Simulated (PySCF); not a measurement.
[Nb(Cl)(CH3)4] (charge 0, multiplicity 1)

Level of theory: TPSSh-D3(BJ)/def2-TZVP // BP86-D3(BJ)/def2-SVP (PySCF).

| Quantity | Result |
|---|---|
| HOMO | -6.95 eV |
| dipole moment | 0.460 e·Å |
| HOMO–LUMO gap | 4.01 eV |
| LUMO | -2.94 eV |
| charge on the central atom (Mulliken) | 1.04 e |
| total energy | -18421.55 eV |
| cost | about 22 core-minutes (a rough figure) |

```xyz
18

Nb     0.0289     0.1848     0.0087
Cl    -1.8484     0.3895    -1.4028
C      0.7611    -1.2861    -1.4114
H      1.8590    -1.4147    -1.3059
H      0.5311    -0.9310    -2.4385
H      0.2699    -2.2705    -1.2558
C      1.0586     2.0534     0.0495
H      0.6972     2.7217    -0.7634
H      2.1495     1.8787    -0.0969
H      0.9054     2.5673     1.0259
C      1.2726    -0.9908     1.3556
H      1.3170    -0.4037     2.3035
H      2.3001    -1.0288     0.9270
H      0.9587    -2.0244     1.6049
C     -1.4096    -0.1766     1.5982
H     -1.8105    -1.2107     1.5313
H     -2.2510     0.5388     1.4772
H     -0.9484    -0.0353     2.5979
```
Charge 0, spin multiplicity 1.
